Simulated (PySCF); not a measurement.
B(H)(F)2(HOMe) (CH₅BF₂O), SMILES CO.B(F)F (of its parts, which are bonded in the computed structure), neutral, multiplicity 1.

The structure is a stationary point at PBE0-D3(BJ)/def2-SVP. The structure was generated by enumeration; whether it is a known compound was not checked.

Level of theory: PBE0-D3(BJ)/def2-SVP run with PySCF.

Frequencies are harmonic and unscaled.

| mode | ν (cm⁻¹) | IR (km/mol) | moving atoms (share of kinetic energy) |
|---|---|---|---|
| 1 | 70 | 2.6 | F 36 %, H 28 %, C 24 %, O 11 % |
| 2 | 146 | 1.7 | H 86 %, F 9 % |
| 3 | 191 | 1.6 | C 38 %, F 28 %, H 24 %, O 9 % |
| 4 | 320 | 24.1 | F 48 %, H 23 %, O 22 % |
| 5 | 366 | 65.4 | O 61 %, F 16 %, B 11 %, H 11 % |
| 6 | 481 | 80.1 | F 51 %, B 38 %, H 9 % |
| 7 | 598 | 44.2 | B 30 %, F 29 %, H 28 %, O 13 % |
| 8 | 642 | 101.9 | H 58 %, F 20 %, O 12 %, B 9 % |
| 9 | 1007 | 233.0 | H 39 %, C 32 %, O 21 % |
| 10 | 1063 | 30.5 | H 38 %, B 31 %, F 29 % |
| 11 | 1071 | 6.7 | H 61 %, F 20 %, B 13 % |
| 12 | 1082 | 56.2 | H 79 %, C 11 % |
| 13 | 1161 | 100.2 | H 44 %, B 21 %, O 19 %, C 10 % |
| 14 | 1180 | 11.9 | H 74 %, C 18 % |
| 15 | 1320 | 259.5 | B 46 %, H 35 %, F 10 % |
| 16 | 1364 | 116.1 | H 62 %, B 18 %, C 9 % |
| 17 | 1451 | 1.9 | H 88 %, C 10 % |
| 18 | 1467 | 2.9 | H 94 % |
| 19 | 1486 | 14.9 | H 97 % |
| 20 | 2575 | 255.5 | H 91 %, B 9 % |
| 21 | 3081 | 20.2 | H 97 % |
| 22 | 3191 | 7.6 | H 90 %, C 10 % |
| 23 | 3224 | 0.1 | H 90 %, C 10 % |
| 24 | 3851 | 114.8 | H 94 % |
